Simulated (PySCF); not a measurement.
Ti(OH)4 (singlet state).
Bonds: Ti1–O2, Ti1–O4, Ti1–O6, Ti1–O8. Hydrogens: H3 on O2; H5 on O4; H7 on O6; H9 on O8.

The closed-shell ground state was solved at several levels (PySCF, density fitting, gas phase, non-relativistic). Geometry: PBE0-D3(BJ)/def2-SVP; no solvent, vibrations or thermal averaging.

| level | basis functions | HOMO (eV) | LUMO (eV) | gap (eV) | dipole (D) |
| --- | --- | --- | --- | --- | --- |
| B3LYP/pcSseg-1 (pcSseg-2 on Ti) | 161 | -8.60 | -1.18 | 7.42 | 0.03 |
| wB97X-D/def2-SVPD | 158 | -11.06 | 0.58 | 11.64 | 0.03 |
| PBE/pcJ-1 (pcSseg-1 on Ti) | 193 | -7.06 | -1.79 | 5.27 | 0.03 |
| PBE0/pcSseg-1 (pcSseg-2 on Ti) | 161 | -8.91 | -0.89 | 8.02 | 0.03 |

(1) What might PBE/pcSseg-1 (pcSseg-2 on Ti) (161 basis functions) give for the same quantities?

(2) Over all these levels, which gives the widest orbital gap and which the narrowest?

(3) In the pcSseg-1 (pcSseg-2 on Ti) basis, how does the gap go with the fixed share of exact exchange?

(4) How far do the dipole and the HOMO energy spread over the levels?

Results:

(1) HOMO -7.16 eV, LUMO -1.85 eV, gap 5.31 eV, dipole 0.03 D.

(2) wB97X-D/def2-SVPD (range-separated hybrid) has the widest, 11.64 eV, and PBE/pcJ-1 (pcSseg-1 on Ti) (GGA) the narrowest, 5.27 eV. Functional and basis both differ between the two, so the spread mixes both effects.

(3) PBE (0 %) 5.31 eV; B3LYP (20 %) 7.42 eV; PBE0 (25 %) 8.02 eV. Each rise in the share widens the gap here.

(4) The dipole runs from 0.03 to 0.03 D (mean 0.03 D) and the HOMO from -11.06 to -7.06 eV.

Wall time of the runs with 9 atoms in the input: B3LYP/pcSseg-1 Ti:pcSseg-2 NMR shielding, 27 s; PBE/pcSseg-1 Ti:pcSseg-2 NMR shielding, 45 s; PBE0/pcSseg-1 Ti:pcSseg-2 NMR shielding, 51 s; PBE/pcJ-1 Ti:pcSseg-1 indirect spin-spin coupling, 57 s; TDDFT wB97X-D/def2-SVPD, 64 s. They ran on one thread of AMD EPYC. This isn't a like-for-like benchmark. The hosts were shared with other jobs.
